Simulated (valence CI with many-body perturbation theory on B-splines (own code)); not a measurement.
Ds103+: fill in the table

Level of theory: configuration interaction combined with many-body perturbation theory (CI+MBPT): five valence electrons over a frozen Dirac-Fock core [He], radial functions for each j: 11 s, 11 p, 10 d, 8 f, 5 g, 2 h, with the one-electron correlation potential Σ1, the two-electron term Σ2, the three-electron term Σ3, Breit, model QED; selected CI, second order for the rest, scaled by the run's own slope (own B-spline code, finite nucleus).

No measured spectrum was set against this ion. As an estimate, large intervals hold to a few tenths of a per cent, small ones and those within an open d or f shell to about a per cent. Among the levels kept, up to 5000 cm⁻¹ of a level comes from second order outside the variational space, and about a tenth of that is noise between levels of different J, which matters for small intervals.

| Level | E (eV) |
| --- | --- |
| (2s^2 2p1/2^2 2p3/2) J=3/2 | 0 |
| (2s^2 2p1/2 2p3/2^2) J=3/2 | 10053 |
| (2s^2 2p1/2 2p3/2^2) J=5/2 | ? |
| (2s^2 2p1/2 2p3/2^2) J=1/2 | ? |
| (2s 2p1/2^2 2p3/2^2) J=5/2 | 10676 |
| (2s 2p1/2^2 2p3/2^2) J=1/2 | ? |
| (2s 2p1/2^2 2p3/2^2) J=3/2 | 10877 |
| (2s^2 2p1/2^2 3s) J=1/2 | ? |
| (2s^2 2p1/2^2 3p1/2) J=1/2 | 18663 |
| (2s^2 2p3/2^3) J=3/2 | 20297 |
| (2s 2p1/2 2p3/2^3) J=3/2 [a] | 20811 |
| (2s 2p1/2 2p3/2^3) J=5/2 | 20847 |
| (2s 2p1/2 2p3/2^3) J=3/2 [b] | 20993 |
| (2s 2p1/2 2p3/2^3) J=1/2 | ? |
| (2s^2 2p1/2^2 3p3/2) J=3/2 | 21640 |
| (2p1/2^2 2p3/2^3) J=3/2 | 21687 |
| (2s^2 2p1/2^2 3d3/2) J=3/2 | 21781 |
| (2s^2 2p1/2^2 3d5/2) J=5/2 | ? |
| (2s^2 2p1/2^2 4s) J=1/2 | 28026 |
| (2s^2 2p1/2^2 4p1/2) J=1/2 | 28098 |

Levels are named by their leading jj configuration (3d3/2^4 stands for four electrons in 3d with j = 3/2), which in mixed levels can hold well under half, so a name can repeat and another be missing. Letters in brackets count levels of one name in rising energy.

Problem. The levels stand in rising order. What does the calculation give for the missing energies?

Solution. (2s^2 2p1/2 2p3/2^2) J=5/2 10066; (2s^2 2p1/2 2p3/2^2) J=1/2 10177; (2s 2p1/2^2 2p3/2^2) J=1/2 10873; (2s^2 2p1/2^2 3s) J=1/2 18473; (2s 2p1/2 2p3/2^3) J=1/2 20997; (2s^2 2p1/2^2 3d5/2) J=5/2 22390.

Timing: the run behind this took 87 s on one thread of Arm Neoverse V1. The host was shared with other jobs.
